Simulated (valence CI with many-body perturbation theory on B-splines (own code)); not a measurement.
**Mc108+: calculated level list**

Calculated by configuration interaction combined with many-body perturbation theory (CI+MBPT): five valence electrons over a frozen Dirac-Fock core [He], a basis of 11 s, 11 p, 10 d, 8 f, 5 g, 2 h functions for each j, with the one-electron correlation potential Σ1, the two-electron term Σ2, the three-electron term Σ3, Breit, model QED; selected CI, second order for the rest, scaled by the run's own slope (own B-spline code, finite nucleus).

The last digits are not significant, and no measured levels were compared; by estimate large intervals hold to a few tenths of a per cent, small ones and those within an open d or f shell to about a per cent. Among the levels kept, up to 5200 cm⁻¹ of a level comes from second order outside the variational space, and about a tenth of that is noise between levels of different J, which matters for small intervals. The start configuration was taken from a lighter ion of the sequence.

Levels 46 to 90 of 107, with energies above the lowest level, (2s^2 2p1/2^2 2p3/2) J=3/2. "Leading %" is the weight of the configuration and term that name the level; weights of strongly mixed levels are sums over their largest components and can fall short. In the jj column 3d3/2^4 stands for four electrons in 3d with j = 3/2. Lifetimes count E1, E2, E3, M1 and M2 decay at the calculated energies, and are blank where another channel may lead or the interval is too uncertain; long ones can be off by a factor of two.

```
No.  Configuration  Term    J  E (eV)  Leading %  Lifetime      g                      Leading jj
 46       2s²2p²5d    ²D  5/2   36359         38    512 as  1.187      2s^2 2p1/2^2 5d5/2 (100 %)
 47       2s²2p²5f   ²F°  5/2   36369         43    916 as  0.843      2s^2 2p1/2^2 5f5/2 (100 %)
 48       2s²2p²5f   ²F°  7/2   36442         39    940 as  1.130      2s^2 2p1/2^2 5f7/2 (100 %)
 49       2s²2p²5g    ²G  7/2   36443         42   1.56 fs  0.875      2s^2 2p1/2^2 5g7/2 (100 %)
 50       2s²2p²5g    ²G  9/2   36485         39   1.61 fs  1.099      2s^2 2p1/2^2 5g9/2 (100 %)
 51       2s²2p²3p   ⁴D°  5/2   36797         49   4.06 fs  1.376  2s^2 2p1/2 2p3/2 3p3/2 (100 %)
 52       2s²2p²3p   ²F°  7/2   36799         66   4.08 fs  1.161  2s^2 2p1/2 2p3/2 3p3/2 (100 %)
 53       2s²2p²3p   ²P°  1/2   36801         38   4.06 fs  1.530  2s^2 2p1/2 2p3/2 3p3/2 (100 %)
 54       2s²2p²3p   ²D°  3/2   36801         51   4.05 fs  1.023  2s^2 2p1/2 2p3/2 3p3/2 (100 %)
 55       2s²2p²3p   ⁴S°  3/2   36857         36   4.09 fs  1.414  2s^2 2p1/2 2p3/2 3p3/2 (100 %)
 56       2s²2p²3p   ²D°  5/2   36858         68   4.06 fs  1.117  2s^2 2p1/2 2p3/2 3p3/2 (100 %)
 57       2s²2p²3p   ²P°  1/2   36912         88   3.50 fs  0.508  2s^2 2p1/2 2p3/2 3p3/2 (100 %)
 58       2s²2p²3d    ⁴F  5/2   36972         45    820 as  0.897  2s^2 2p1/2 2p3/2 3d3/2 (100 %)
 59       2s²2p²3d    ⁴F  3/2   36979         43    214 as  0.919  2s^2 2p1/2 2p3/2 3d3/2 (100 %)
 60       2s²2p²3d    ²G  7/2   36984         59   1.55 fs  0.935  2s^2 2p1/2 2p3/2 3d3/2 (100 %)
 61       2s²2p²3d    ⁴D  1/2   36997         70    264 as  0.424  2s^2 2p1/2 2p3/2 3d3/2 (100 %)
 62       2s²2p²3d    ²D  5/2   37004         39   68.3 as  1.078  2s^2 2p1/2 2p3/2 3d3/2 (100 %)
 63       2s²2p²3d    ²D  3/2   37009         48   75.1 as  1.016  2s^2 2p1/2 2p3/2 3d3/2 (100 %)
 64       2s²2p²3d    ²P  1/2   37031         39   76.3 as  1.260  2s^2 2p1/2 2p3/2 3d3/2 (100 %)
 65        2s2p³3p    ⁴D  7/2   37314         51   4.39 fs  1.355  2s 2p1/2^2 2p3/2 3p3/2 (100 %)
 66        2s2p³3p    ²P  3/2   37340         33   1.05 fs  1.421  2s 2p1/2^2 2p3/2 3p3/2 (100 %)
 67        2s2p³3p    ⁴P  5/2   37373         39   1.16 fs  1.349  2s 2p1/2^2 2p3/2 3p3/2 (100 %)
 68        2s2p³3p    ²P  1/2   37387         42    637 as  1.266  2s 2p1/2^2 2p3/2 3p3/2 (100 %)
 69        2s2p³3d   ⁴D°  5/2   37493         29    747 as  1.166  2s 2p1/2^2 2p3/2 3d3/2 (100 %)
 70        2s2p³3d   ²F°  7/2   37500         30   1.23 fs  1.131  2s 2p1/2^2 2p3/2 3d3/2 (100 %)
 71        2s2p³3p    ²D  5/2   37507         35    385 as  1.221  2s 2p1/2^2 2p3/2 3p3/2 (100 %)
 72        2s2p³3d   ⁴D°  3/2   37508         30    419 as  1.259  2s 2p1/2^2 2p3/2 3d3/2 (100 %)
 73        2s2p³3d   ⁴P°  1/2   37525         46    802 as  2.007  2s 2p1/2^2 2p3/2 3d3/2 (100 %)
 74        2s2p³3p    ²P  3/2   37543         40    403 as  1.196  2s 2p1/2^2 2p3/2 3p3/2 (100 %)
 75        2s2p³3p    ⁴P  1/2   37550         36    526 as  1.677   2s 2p1/2^2 2p3/2 3p3/2 (99 %)
 76        2s2p³3d   ²D°  3/2   37672         41    280 as  0.860  2s 2p1/2^2 2p3/2 3d3/2 (100 %)
 77        2s2p³3d   ²F°  5/2   37675         38    383 as  0.888  2s 2p1/2^2 2p3/2 3d3/2 (100 %)
 78       2s²2p²3d    ⁴D  7/2   37694         49   17.9 fs  1.268  2s^2 2p1/2 2p3/2 3d5/2 (100 %)
 79        2s2p³3d   ²P°  1/2   37695         44    271 as  0.589  2s 2p1/2^2 2p3/2 3d3/2 (100 %)
 80       2s²2p²3d    ²G  9/2   37700         66    139 fs  1.118  2s^2 2p1/2 2p3/2 3d5/2 (100 %)
 81       2s²2p²3d    ²P  3/2   37719         49    151 as  1.304  2s^2 2p1/2 2p3/2 3d5/2 (100 %)
 82       2s²2p²3d    ²F  5/2   37719         40    147 as  1.046  2s^2 2p1/2 2p3/2 3d5/2 (100 %)
 83       2s²2p²3d    ⁴P  5/2   37739         45   68.1 as  1.275  2s^2 2p1/2 2p3/2 3d5/2 (100 %)
 84       2s²2p²3d    ²F  7/2   37742         72   67.7 as  1.088  2s^2 2p1/2 2p3/2 3d5/2 (100 %)
 85       2s²2p²3d    ²D  3/2   37769         59   99.3 as  0.909  2s^2 2p1/2 2p3/2 3d5/2 (100 %)
 86       2s²2p²3d    ²P  1/2   37773         54   98.8 as  1.297   2s^2 2p1/2 2p3/2 3d5/2 (99 %)
 87       2s²2p²6s    ⁴P  1/2   37821         45   1.70 fs  1.989         2s^2 2p1/2^2 6s (100 %)
 88       2s²2p²6p   ²P°  1/2   37839         48   2.03 fs  0.652      2s^2 2p1/2^2 6p1/2 (100 %)
 89        2s2p³3d   ⁴F°  9/2   38200         52    174 fs  1.269  2s 2p1/2^2 2p3/2 3d5/2 (100 %)
 90        2s2p³3d   ²D°  5/2   38242         29    118 as  1.267  2s 2p1/2^2 2p3/2 3d5/2 (100 %)
```

Time and hardware: the calculation behind this needed 1.7 min on one thread of Intel Xeon Platinum 8488C (Sapphire Rapids). The host was shared with other jobs, which can slow a run.
